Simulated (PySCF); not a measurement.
Run record: geometry optimisation, `FC(Cl)(Cl)[C@@H]1CO1`.

Method: PBE0-D3(BJ)/def2-SVP geometry optimisation, gas phase (PySCF 2.14.0). Start geometry: GFN2-xTB. A driver script takes a list of jobs; this job's settings line and coordinates (Å) are shown.

Command:
```bash
OMP_NUM_THREADS=1 python probes_run.py task.json out
```

Input:
```
{"job": {"xc": "PBE0", "basis": "def2-SVP", "d3": "d3bj", "grid": 1, "shake": 0.01, "kind": "geom"}, "charge": 0, "multiplicity": 1}
F     -1.861110    -0.656830    -1.220080
C     -1.186520    -0.056090    -0.226630
Cl    -1.444220     1.696690    -0.332390
Cl    -1.818900    -0.669030     1.308200
C      0.277420    -0.446640    -0.330710
C      1.299620     0.285910     0.436620
O      1.161230     0.438800    -0.939480
H      0.426530    -1.489860    -0.554350
H      2.187740    -0.248350     0.778400
H      1.008640     1.124480     1.059370
```

**Question.** Give the output.

**Answer.** 
```
step   0  E = -1210.42433364  max force = 0.023196
step   1  E = -1210.42626150  max force = 0.004799
step   2  E = -1210.42633459  max force = 0.001793
step   3  E = -1210.42635431  max force = 0.001858
step   4  E = -1210.42637326  max force = 0.000505
step   5  E = -1210.42638145  max force = 0.000249
optimisation converged
```

Energies in Eh; «max force» is the largest Cartesian gradient component in Eh/bohr.

**Question.** Give the first gradient maximum in eV/Å.

**Answer.** With 1 Eh/bohr = 51.422 eV/Å, 1.193 eV/Å.

**Question.** How much energy does the optimisation release, in kcal/mol?

**Answer.** E(step 0) − E(last step) = 0.002048 Eh, which is 1.3 kcal/mol.

In short: final energy -1210.42638 Eh after 5 steps; dipole 2.19 D.

**Question.** Where do the atoms end?

**Answer.** 0.117 Å rms from the input after alignment:
```
atom  x, y, z in Å
F1    -1.8366   -0.4760   -1.2962
C2    -1.1904   -0.0487   -0.2017
Cl3   -1.4151    1.6999   -0.0684
Cl4   -1.8931   -0.8722    1.2123
C5     0.2689   -0.4384   -0.2960
C6     1.3245    0.2791    0.4065
O7     1.1286    0.4141   -0.9879
H8     0.3702   -1.5136   -0.5011
H9     2.2204   -0.2733    0.7134
H10    1.0668    1.1601    1.0059
```

Hardware: one thread, Arm Neoverse N1 (aarch64), shared host. Cost: 53 s wall, 0.51 GiB resident at most.
Labels such as C1 count atoms from 1, the log's own numbers from 0.
